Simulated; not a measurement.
A set of 12 reactions (ligand exchange), with CCSD(T)/CBS values in kJ/mol:

```json
{"reaction": "`B[SiH](C)OC` + HCl → `CO[SiH](C)Cl` + BH₃", "ΔE": "-140.5"}
{"reaction": "`FC[SiH2]CCl` + CH₃OH → `CO[SiH2]CF` + `CCl`", "ΔE": "-98.8"}
{"reaction": "`C[CH2][Zn][OH]` + CH₃SH → `C[S][Zn][OH]` + `CC`", "ΔE": "-107.1"}
{"reaction": "`O[CH2][GeH2][OH]` + H₂S → `[OH][GeH2][SH]` + CH₃OH", "ΔE": "-77.2"}
{"reaction": "`C=C[Si](F)(F)C=C` + H–F → `C=C[Si](F)(F)F` + `C=C`", "ΔE": "-146.8"}
{"reaction": "`CC[SiH](N)F` + HBr → `N[SiH](F)Br` + `CC`", "ΔE": "-102.7"}
{"reaction": "`C[Si](C)(C)[CH2][Ga]([F])[F]` + `C[SeH]` → `C[Se][Ga]([F])[F]` + `C[Si](C)(C)C`", "ΔE": "-73.9"}
{"reaction": "`O[SiH](O)N[SiH3]` + `O[SiH2]O` → `O[SiH2]O[SiH](O)O` + `N[SiH3]`", "ΔE": "-53.5"}
{"reaction": "`O[SiH](O)[SiH](F)F` + `N[SiH3]` → `O[SiH](O)N[SiH3]` + `F[SiH2]F`", "ΔE": "-117.3"}
{"reaction": "`C[S][Ti]([F])([F])[F]` + HI → `[F][Ti]([F])([F])[I]` + CH₃SH", "ΔE": "-40.8"}
{"reaction": "`[OH][GaH][O][SiH3]` + H₂S → `[SiH3][O][GaH][SH]` + H₂O", "ΔE": "-33.2"}
{"reaction": "`[NH2][GaH][CH2]S` + `CC(O)F` → `CC(F)[O][GaH][NH2]` + CH₃SH", "ΔE": "-72.2"}
```

Program: an electronic-structure code. Geometries: PBE0-D4/def2-TZVP. ΔE: electronic, gas phase. CCSD(T)/CBS is the MP2 limit (def2-TZVPP, def2-QZVPP) plus CCSD(T) − MP2 in def2-TZVPP, frozen cores. This one scheme is used for every species. DFT in def2-TZVPP. B3LYP here is the variant with VWN-RPA as its local correlation; programs differ in this. Elements past krypton have def2 core potentials. For Br, Ga, Ge, I, Se, Ti outer-core shells are correlated without core-valence functions, which leaves a few kJ/mol of doubt a bond. Scalar relativity is left out up to krypton. One conformer a species, not always the lowest.

Question: Give the mean, mean absolute and largest difference (level minus CCSD(T)/CBS, kJ/mol) for: PBE-D4, B3LYP-D4, B2PLYP, PBE, HF/def2-TZVPP, MP2/def2-TZVPP, SCS-MP2/def2-TZVPP, CCSD/def2-TZVPP, CCSD(T)/def2-TZVPP, HF/def2-QZVPP, MP2/def2-QZVPP, SCS-MP2/def2-QZVPP, MP2/CBS(def2), CCSD/CBS(def2). (An estimate is asked.)

Answer: the program gave:
```json
{"level": "PBE-D4", "mean": "5.9", "mean absolute": "7.9", "largest": "26.0"}
{"level": "B3LYP-D4", "mean": "-0.6", "mean absolute": "3.2", "largest": "8.9"}
{"level": "B2PLYP", "mean": "-2.7", "mean absolute": "4.9", "largest": "-8.4"}
{"level": "PBE", "mean": "5.1", "mean absolute": "7.6", "largest": "28.1"}
{"level": "HF/def2-TZVPP", "mean": "-13.2", "mean absolute": "14.6", "largest": "-26.2"}
{"level": "MP2/def2-TZVPP", "mean": "-2.1", "mean absolute": "4.4", "largest": "-10.4"}
{"level": "SCS-MP2/def2-TZVPP", "mean": "-2.6", "mean absolute": "5.1", "largest": "9.0"}
{"level": "CCSD/def2-TZVPP", "mean": "-0.2", "mean absolute": "3.5", "largest": "6.7"}
{"level": "CCSD(T)/def2-TZVPP", "mean": "0.9", "mean absolute": "2.8", "largest": "6.8"}
{"level": "HF/def2-QZVPP", "mean": "-14.0", "mean absolute": "15.6", "largest": "-28.7"}
{"level": "MP2/def2-QZVPP", "mean": "-2.9", "mean absolute": "3.8", "largest": "-11.0"}
{"level": "SCS-MP2/def2-QZVPP", "mean": "-3.3", "mean absolute": "4.6", "largest": "-8.9"}
{"level": "MP2/CBS(def2)", "mean": "-3.0", "mean absolute": "3.8", "largest": "-12.4"}
{"level": "CCSD/CBS(def2)", "mean": "-1.1", "mean absolute": "1.4", "largest": "-4.0"}
```

The largest T1 diagnostic in the set is 0.024, for `C[S][Ti]([F])([F])[F]` (customary mark 0.02).

CCSD(T)/CBS is a level of theory with its own doubt, and the functionals carry their triple-zeta basis error, so these figures describe this set and don't rank the functionals.

Wall-clock times of runs on species here (2 to 19 atoms): PBE-D4/def2-TZVPP single point (41 runs), 0.2 to 16 s each on 2 to 4 threads, plus one NVIDIA H100 GPU for 4 of the runs; PBE0-D4/def2-TZVPP single point (41 runs), 0.15 to 16 s each on 2 to 4 threads, plus one NVIDIA H100 GPU for 4 of the runs; CCSD(T)/def2-QZVPP single point (16 runs), 0.75 s to 4.8 min each on 2 to 4 threads, plus one NVIDIA H100 GPU for 3 of the runs; MP2/def2-QZVPP single point (23 runs), 4.9 to 53 s each on 2 to 4 threads, plus one NVIDIA H100 GPU for 5 of the runs; PBE0-D4/def2-TZVP relaxation (41 runs), 0.6 s to 4.3 min each on 2 to 4 threads, plus one NVIDIA H100 GPU for 6 of the runs; PBE0-D4/def2-TZVP vibrational analysis (34 runs), 0.8 s to 5.3 min each on 2 to 4 threads, plus one NVIDIA H100 GPU for 2 of the runs. They ran on various AMD EPYC, Arm Neoverse and Intel Xeon processors (where recorded). Some hosts and some GPUs were shared, and the program was a development build.
